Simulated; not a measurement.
Species: Sm. Configuration: [Xe] 4f6 6s2. Method: Dirac Kohn-Sham, PBE, spin-unpolarised, spherical densities, finite nucleus; open shells fill j = l - 1/2 first; Fermi nuclear charge, rms radius 5.0819 fm; computed with a radial shooting solver on a logarithmic mesh with Libxc functionals.

Unscreened Slater integrals over Kohn-Sham orbitals (eV). Large and small components are both included. Empty in this configuration: 4f7/2.

| integral | value |
|---|---|
| F0(4f5/2,4f5/2) | 25.697 |
| F2(4f5/2,4f5/2) | 11.705 |
| F4(4f5/2,4f5/2) | 7.2523 |
| F0(4f5/2,6s1/2) | 7.3906 |
| G3(4f5/2,6s1/2) | 0.28900 |
| F0(4f5/2,5p3/2) | 17.061 |
| F2(4f5/2,5p3/2) | 6.0576 |
| G2(4f5/2,5p3/2) | 3.5017 |
| G4(4f5/2,5p3/2) | 2.6155 |
| F0(4f5/2,5p1/2) | 17.863 |
| G2(4f5/2,5p1/2) | 3.9649 |
| F0(4f5/2,4f7/2) | 25.457 |
| F2(4f5/2,4f7/2) | 11.575 |
| F4(4f5/2,4f7/2) | 7.1688 |
| G2(4f5/2,4f7/2) | 11.554 |
| G4(4f5/2,4f7/2) | 7.1565 |
| G6(4f5/2,4f7/2) | 5.1234 |
| F0(6s1/2,6s1/2) | 5.6789 |
| F0(6s1/2,5p3/2) | 7.1327 |
| G1(6s1/2,5p3/2) | 0.51678 |
| F0(6s1/2,5p1/2) | 7.1709 |
| G1(6s1/2,5p1/2) | 0.42783 |
| F0(6s1/2,4f7/2) | 7.3803 |
| G3(6s1/2,4f7/2) | 0.30324 |
| F0(5p3/2,5p3/2) | 14.485 |
| F2(5p3/2,5p3/2) | 7.7677 |
| F0(5p3/2,5p1/2) | 14.901 |
| G2(5p3/2,5p1/2) | 7.9228 |
| F0(5p3/2,4f7/2) | 16.977 |
| F2(5p3/2,4f7/2) | 6.0827 |
| G2(5p3/2,4f7/2) | 3.5674 |
| G4(5p3/2,4f7/2) | 2.6550 |
| F0(5p1/2,5p1/2) | 15.364 |
| F0(5p1/2,4f7/2) | 17.770 |
| G4(5p1/2,4f7/2) | 2.9767 |
| F0(4f7/2,4f7/2) | 25.221 |
| F2(4f7/2,4f7/2) | 11.450 |
| F4(4f7/2,4f7/2) | 7.0880 |
| F6(4f7/2,4f7/2) | 5.0734 |

The calculation behind this took 0.14 s (wall time) on one thread of Arm Neoverse V2. The host was shared, so the time is rough.
